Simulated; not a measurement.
Someone proposes this structure and relaxes it. Ge2H10Si2 (intended: SMILES [GeH3][SiH2][SiH2][GeH3]), positions of Si3 and Ge4 exchanged.

```xyz
14

Ge     1.9352    -0.8853     0.8545
Si     1.1238     1.0964    -0.0178
Si    -2.2563    -0.4034     0.0738
Ge    -0.6859     0.6609    -1.2481
H      3.2056    -0.5988     1.6949
H      0.8492    -1.5291     1.7536
H      2.2825    -1.8505    -0.3073
H      2.1527     1.7240    -0.8598
H      0.7602     2.0020     1.0818
H     -0.3151    -0.2158    -2.3686
H     -1.2450     1.9189    -1.7645
H     -2.6168     0.5091     1.2737
H     -3.5274    -0.6928    -0.7644
H     -1.6626    -1.7356     0.5983
```
Charge 0, spin multiplicity 1.

Does this structure survive relaxation with B3LYP (VWN5)/def2-TZVP, restricted as run, and what comes out?

After 13 energy evaluations the energy has fallen by 49.8 kJ/mol and it keeps the bonding that the shown geometry already has, SMILES [SiH3][GeH2][SiH2][GeH3], which is not the intended one. The end point (C1): minimum.

Final geometry:
```xyz
14

Ge     2.2228    -0.9073     0.9033
Si     1.1968     1.0812     0.0426
Si    -2.5515    -0.3693     0.0257
Ge    -0.7780     0.6243    -1.2461
H      3.5078    -0.5709     1.6848
H      1.2632    -1.6485     1.8545
H      2.5942    -1.8683    -0.2425
H      2.1800     1.8020    -0.8069
H      0.8393     1.9697     1.1788
H     -0.4060    -0.3144    -2.4156
H     -1.2828     1.9431    -1.8743
H     -2.9191     0.5131     1.1598
H     -3.7463    -0.5730    -0.8289
H     -2.1202    -1.6817     0.5652
```

The intended structure (SMILES [GeH3][SiH2][SiH2][GeH3]) lies 15.28 kJ/mol higher at this level. Bonds are judged by distance (1.2 times the sum of covalent radii, 1.32 for bridging hydrogen, 1.5 where pieces are held stiffly; atoms across a flat four-ring of two O, N, S or halogen bridges, and doubly bridged s-block atoms, are not joined).
